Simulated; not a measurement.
`O=C[SiH2][SnH2][OH]` + silanol → `O=C[SiH2]O[SiH3]` + `[OH][SnH3]`  (cleavage of the Si–Sn bond)

Computed with an electronic-structure code on PBE0-D4/def2-TZVP structures; ΔE is electronic, products minus reactants. CCSD(T)/CBS is the MP2 limit (def2-TZVPP, def2-QZVPP) plus CCSD(T) − MP2 in def2-TZVPP, frozen cores. Functionals use def2-TZVPP. Elements past krypton have def2 core potentials. For Sn outer-core shells are correlated without core-valence functions, which leaves a few kJ/mol of doubt a bond. One conformer a species, not always the lowest.

| level | ΔE (kJ/mol) | difference from CCSD(T)/CBS |
| --- | --- | --- |
| r2SCAN-D4 | -74.5 | 1.3 |
| PBE0-D4 | -64.4 | 11.4 |
| ωB97M-V | -81.5 | -5.7 |
| PBE | -54.5 | 21.3 |
| r2SCAN | -74.5 | 1.3 |
| HF/def2-TZVPP | -109.7 | -33.9 |
| MP2/def2-TZVPP | -82.1 | -6.3 |
| SCS-MP2/def2-TZVPP | -89.1 | -13.3 |
| HF/CBS(def2) | -112.7 | -36.9 |
| CCSD/CBS(def2) | -80.6 | -4.8 |
| CCSD(T)/CBS | -75.8 | 0 |

Largest T1 diagnostic among the species: 0.015.

In def2-TZVPP, CCSD(T) changes the Hartree–Fock value by +29.3 kJ/mol (the triples alone add +4.8 kJ/mol) and MP2 changes it by +27.6 kJ/mol. From PBE to PBE0 (25 % exact exchange), in def2-TZVPP and without D4, ΔE moves by −10.0 kJ/mol.

CCSD(T)/CBS has its own doubt, a few kJ/mol and more with outer-core shells, so smaller differences from it don't rank the levels.

Wall times of runs on species here (6 to 11 atoms): PBE0-D4/def2-TZVPP single point (4 runs), 0.8 to 3.3 s each on 2 to 4 threads; CCSD(T)/def2-QZVPP single point, 1.9 min on 4 threads. They ran on Arm Neoverse V1 or Arm Neoverse V2 (where recorded). Some hosts were shared, so the times are rough. The program was a development build.
